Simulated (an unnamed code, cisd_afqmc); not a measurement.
Species: C2H3N, charge 0, singlet. C2H3N (SMILES [C-]#[N+]C).
B3LYP-D3(BJ)/def2-TZVP minimum from the unnamed code:
```
C
H 1 1.0897
H 1 1.0897 2 109.15
H 1 1.0897 2 109.15 3 119.22
N 1 1.4180 2 109.79 3 -120.39
C 5 1.1645 3 150.15 1 180.00
```
Charge 0, spin multiplicity 1.

Atomisation energy term by term, kcal/mol (programs: unnamed code, cisd_afqmc). UHF or UKS for unpaired electrons; spin-orbit terms are left out. Correlated methods leave the cores frozen. Rows without X2C or -DK are non-relativistic. AFQMC/CISD: phaseless, guided by CISD from CCSD amplitudes; bars are statistical, one sigma. Outlying blocks are dropped, and bars are widened where a walk drifts. Over all cases where full CI ran beside it in this data, AFQMC minus full CI had a median of +0.1 mEh and passed +0.4 mEh in a tenth of the cases. CBS(X,Y): correlation extrapolated as X^-3, Hartree-Fock from the larger set (Q,5: extrapolated as (X+1)exp(-9√X)). A bracket is a step between two methods taken in the basis named. '+ core + X2C': CCSD(T) terms for core correlation (cc-pwCVTZ) and scalar relativity (cc-pVTZ-DK). For partners of very few electrons the exact lower level stands in for a higher one.

```json
[
 {"term": "Hartree-Fock", "basis": "CBS(cc-pVQZ,cc-pV5Z)", "kcal/mol": "415.13"},
 {"term": "CCSD correlation", "basis": "CBS(cc-pVQZ,cc-pV5Z)", "kcal/mol": "161.65"},
 {"term": "(T)", "basis": "CBS(cc-pVQZ,cc-pV5Z)", "kcal/mol": "12.33"},
 {"term": "CCSDT(Q) - CCSD(T)", "basis": "cc-pVTZ", "kcal/mol": "0.20"},
 {"term": "core correlation", "basis": "cc-pwCVTZ", "kcal/mol": "2.61"},
 {"term": "scalar relativity", "basis": "X2C, cc-pVTZ-DK", "kcal/mol": "-0.46"},
 {"term": "minus zero-point energy", "basis": "B3LYP-D3(BJ)/def2-TZVP, harmonic", "kcal/mol": "-28.28"},
 {"term": "sum: D0", "basis": "", "kcal/mol": "563.2"}
]
```

The step beyond CCSD(T) by other levels: AFQMC/CISD in cc-pVDZ 0.73 ± 0.21; CCSDT(Q) in cc-pVDZ 0.67; AFQMC/CISD in cc-pVTZ 0.36 ± 0.25 kcal/mol.
